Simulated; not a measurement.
Results of a calculation; reference values are marked as such.
These are the eigenvalues of the occupied orbitals of an atom or ion with whole-number occupations (hartree). Level of theory: scalar-relativistic Kohn-Sham, BLYP, spin-polarised, spherical densities, finite nucleus; Fermi nuclear charge, rms radius of each element as measured or else 0.836 A^(1/3) + 0.57 fm (a radial shooting solver on a logarithmic mesh with Libxc functionals).

orbital  eigenvalue
1s up     -5392.900
1s down   -5392.894
2s up     -1062.090
2s down   -1062.086
2p up     -853.6328
2p down   -853.6294
3s up     -290.3208
3s down   -290.3171
3p up     -233.6448
3p down   -233.6412
3d up     -191.3937
3d down   -191.3902
4s up     -91.67747
4s down   -91.67208
4p up     -73.17778
4p down   -73.17185
4d up     -57.05114
4d down   -57.04463
4f up     -40.92139
4f down   -40.91499
5s up     -35.09116
5s down   -35.07861
5p up     -28.86359
5p down   -28.84678
5d up     -22.93421
5d down   -22.90835
6s up     -17.71698

Which element is it, and in what charge state? The configuration may be excited. Open shells, if any, are filled with parallel spins first.

Answer. Z = 101, mendelevium, charge +22: Md22+ in [Xe] 4f14 5d10 6s1. The list shows which subshells hold electrons but not how many an open one holds; the 1s level, -5392.9 hartree, gives Z - s = 103.9 by -(Z - s)^2/2, which with screening and relativity narrows Z to a few neighbours, and the depths of the outer levels then fix element, charge and occupations together.

Time and hardware: the calculation behind this took 0.32 s on one thread (processor not recorded).
